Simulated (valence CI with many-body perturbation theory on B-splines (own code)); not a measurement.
**Ac74+: calculated level list**

Level of theory: relativistic CI+MBPT: five valence electrons over a frozen Dirac-Fock core [Ne], radial functions for each j: 11 s, 11 p, 10 d, 8 f, 5 g, 2 h, with the one-electron correlation potential Σ1, the two-electron term Σ2, the three-electron term Σ3, Breit, model QED; selected CI, second order for the rest, scaled by the run's own slope (own B-spline code, finite nucleus).

The last digits are not significant, and no measured levels were compared; by estimate large intervals hold to a few tenths of a per cent, small ones and those within an open d or f shell to about a per cent. Among the levels kept, up to 3300 cm⁻¹ of a level comes from second order outside the variational space, and about a tenth of that is noise between levels of different J, which matters for small intervals.

Levels 91 to 135 of 174, with energies above the lowest level, (3s^2 3p1/2^2 3p3/2) J=3/2. "Leading %" is the weight of the configuration and term that name the level; weights of strongly mixed levels are sums over their largest components and can fall short. In the jj column 3d3/2^4 stands for four electrons in 3d with j = 3/2. Lifetimes count E1, E2, E3, M1 and M2 decay at the calculated energies, and are blank where another channel may lead or the interval is too uncertain; long ones can be off by a factor of two.

```csv
No.,Configuration,Term,J,E (× 10³ cm⁻¹),Leading %,g,Leading jj,Lifetime
91,3s3p³3d,²G°,9/2,18268,47,1.139,3s 3p1/2 3p3/2^2 3d3/2 (98 %),275 fs
92,3s²3p²3d,²P,3/2,18307,45,1.194,3s^2 3p3/2^2 3d5/2 (97 %),624 fs
93,3s3p³3d,⁴F°,3/2,18351,42,0.814,3s 3p1/2 3p3/2^2 3d3/2 (87 %),105 fs
94,3s²3p²3d,²D,5/2,18358,51,1.188,3s^2 3p3/2^2 3d5/2 (96 %),515 fs
95,3s3p³3d,²F°,7/2,18434,29,1.192,3s 3p1/2 3p3/2^2 3d3/2 (86 %),97.0 fs
96,3s3p³3d,⁴D°,5/2,18450,25,1.289,3s 3p1/2 3p3/2^2 3d3/2 (94 %),75.7 fs
97,3s3p³3d,⁴D°,1/2,18467,49,0.533,3s 3p1/2 3p3/2^2 3d3/2 (81 %),97.5 fs
98,3s3p³3d,⁴P°,3/2,18555,22,1.266,3s 3p1/2 3p3/2^2 3d3/2 (88 %),53.7 fs
99,3s3p³3d,⁴D°,3/2,18588,24,1.025,3s 3p1/2 3p3/2^2 3d3/2 (91 %),53.2 fs
100,3s3p³3d,²G°,7/2,18600,59,1.031,3s 3p1/2 3p3/2^2 3d3/2 (95 %),54.9 fs
101,3s3p³3d,²F°,5/2,18601,28,1.040,3s 3p1/2 3p3/2^2 3d3/2 (98 %),65.8 fs
102,3s3p³3d,²F°,5/2,18639,33,1.006,3s 3p1/2 3p3/2^2 3d3/2 (94 %),56.2 fs
103,3s3p³3d,²F°,5/2,18809,13,1.012,3s 3p1/2 3p3/2^2 3d3/2 (71 %),48.1 fs
104,3s3p³3d,²P°,3/2,18829,16,1.216,3s 3p1/2 3p3/2^2 3d3/2 (79 %),56.8 fs
105,3s3p³3d,⁴D°,1/2,18855,47,0.467,3s 3p1/2 3p3/2^2 3d3/2 (95 %),42.0 fs
106,3p⁵,²P°,3/2,18884,15,1.049,3s 3p1/2 3p3/2^2 3d3/2 (47 %),35.6 fs
107,3s3p³3d,²P°,1/2,18904,26,1.145,3s 3p1/2 3p3/2^2 3d3/2 (82 %),33.3 fs
108,3s²3p3d²,²G°,7/2,19189,31,1.021,3s^2 3p3/2 3d3/2^2 (84 %),36.7 fs
109,3s²3p3d²,⁴F°,5/2,19279,20,1.000,3s^2 3p3/2 3d3/2^2 (62 %),27.0 fs
110,3s²3p3d²,⁴D°,1/2,19292,44,0.419,3s^2 3p3/2 3d3/2^2 (63 %),27.4 fs
111,3s²3p3d²,⁴D°,3/2,19333,17,0.999,3s^2 3p3/2 3d3/2^2 (56 %),25.7 fs
112,3s3p³3d,⁶D°,9/2,19477,46,1.355,3s 3p1/2 3p3/2^2 3d5/2 (97 %),395 fs
113,3s²3p3d²,²P°,3/2,19509,24,1.308,3s^2 3p3/2 3d3/2^2 (69 %),25.4 fs
114,3s3p³3d,⁴D°,7/2,19519,46,1.366,3s 3p1/2 3p3/2^2 3d5/2 (96 %),315 fs
115,3s3p³3d,⁴G°,11/2,19723,97,1.251,3s 3p1/2 3p3/2^2 3d5/2 (97 %),494 fs
116,3s3p³3d,⁴F°,9/2,19738,60,1.243,3s 3p1/2 3p3/2^2 3d5/2 (96 %),394 fs
117,3s3p³3d,⁴D°,1/2,19747,39,0.950,3s 3p1/2 3p3/2^2 3d5/2 (90 %),254 fs
118,3s3p³3d,⁴D°,5/2,19874,38,1.329,3s 3p1/2 3p3/2^2 3d5/2 (94 %),243 fs
119,3s3p³3d,⁴D°,3/2,19939,34,1.196,3s 3p1/2 3p3/2^2 3d5/2 (96 %),189 fs
120,3s3p³3d,²S°,1/2,19940,44,1.504,3s 3p1/2 3p3/2^2 3d5/2 (92 %),205 fs
121,3s3p³3d,²F°,7/2,19958,50,1.123,3s 3p1/2 3p3/2^2 3d5/2 (86 %),237 fs
122,3s3p³3d,⁴D°,5/2,19967,30,1.309,3s 3p1/2 3p3/2^2 3d5/2 (86 %),177 fs
123,3s3p³3d,²P°,3/2,20043,45,1.376,3s 3p1/2 3p3/2^2 3d5/2 (83 %),174 fs
124,3s3p³3d,⁴D°,7/2,20056,22,1.220,3s 3p1/2 3p3/2^2 3d5/2 (79 %),129 fs
125,3s3p³3d,²G°,9/2,20059,48,1.128,3s 3p1/2 3p3/2^2 3d5/2 (67 %),149 fs
126,3s3p³3d,⁴D°,5/2,20090,28,1.189,3s 3p1/2 3p3/2^2 3d5/2 (80 %),125 fs
127,3s3p³3d,²D°,5/2,20173,36,1.184,3s 3p1/2 3p3/2^2 3d5/2 (92 %),228 fs
128,3s3p²3d²,⁶F,3/2,20190,13,0.949,3s 3p1/2 3p3/2 3d3/2^2 (66 %),642 fs
129,3s3p³3d,⁴D°,7/2,20200,37,1.222,3s 3p1/2 3p3/2^2 3d5/2 (97 %),62.7 fs
130,3s3p³3d,²F°,7/2,20230,34,1.192,3s 3p1/2 3p3/2^2 3d5/2 (83 %),134 fs
131,3s3p³3d,²P°,3/2,20231,23,1.074,3s 3p1/2 3p3/2^2 3d5/2 (82 %),181 fs
132,3s3p³3d,²D°,5/2,20260,34,1.115,3s 3p1/2 3p3/2^2 3d5/2 (88 %),133 fs
133,3s3p²3d²,⁶F,1/2,20303,46,0.075,3s 3p1/2 3p3/2 3d3/2^2 (88 %),413 fs
134,3s3p³3d,²S°,1/2,20306,24,1.201,3s 3p1/2 3p3/2^2 3d5/2 (72 %),144 fs
135,3s3p²3d²,⁶G,5/2,20331,21,1.020,3s 3p1/2 3p3/2 3d3/2^2 (81 %),469 fs
```

The run behind this took 2.6 min of wall time on one thread of Intel Xeon Platinum 8488C (Sapphire Rapids). The host was shared with other jobs, which can slow a run.
